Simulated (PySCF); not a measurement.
Level of theory: delta-SCF UKS SCAN, pcX-2 on the ionised atom, pcseg-1 elsewhere, spin-free X2C in PySCF. Geometries: PBE0-D3(BJ)/def2-SVP; isolated species, one conformer each. Values against the vacuum level.

Task: Rank by computed C 1s binding energy, lowest first.
A. C4 in `[CH2:1]=[C:2]([S-:3])[CH2:4][OH:5]`
B. C4 in `[CH3:1][C@@H:2]1[SiH2:3][C@@H:4]1[F:5]`
C. C3 in `[F:1][C@@H:2]1[CH2:3][C@@H:4]1[SiH3:5]`
D. C3 in `[F:1][SiH:2]1[CH2:3][CH2:4][CH2:5]1`

Result: A (287.37 eV), D (290.22 eV), C (291.04 eV), B (292.15 eV).

From the lowest up, the atoms are bonded to: O, C and 2 H in a species of charge -1 (287.37); C, 2 H and Si (290.22); 2 C and 2 H (291.04); F, C, H and Si (292.15).

The basis sets have no added diffuse functions, a weakness for anions.

Timing: 4 timed runs behind this (inputs of 10 to 12 atoms) needed 26 to 50 s of wall time each, on one thread (processor not recorded).
